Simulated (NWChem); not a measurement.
|  | SMILES | formula | geometry optimised at |
|---|---|---|---|
| A | C[O][Ge][SH] | CH4GeOS, singlet | PBE-D3(BJ)/def2-SVP |
| B | [NH]=[Mo](=[NH])([Cl])[Br] | MoN2H2BrCl | PBE0/def2-SVP |
| C | [NH2][Mo](=[O])(=[O])[F] | MoNH2O2F | PBE0/def2-SVP |
| D | C/C=C\C | C4H8 | B3LYP/6-31G* (spherical d) |

Q: Rank by dipole moment, lowest first, as NWChem gives it at M06/def2-SVP; def2 core potentials past Kr. Flexible species stand in one conformer each, which need not be the lowest.

A: D (0.25 D), A (2.39 D), B (3.45 D), C (3.99 D)
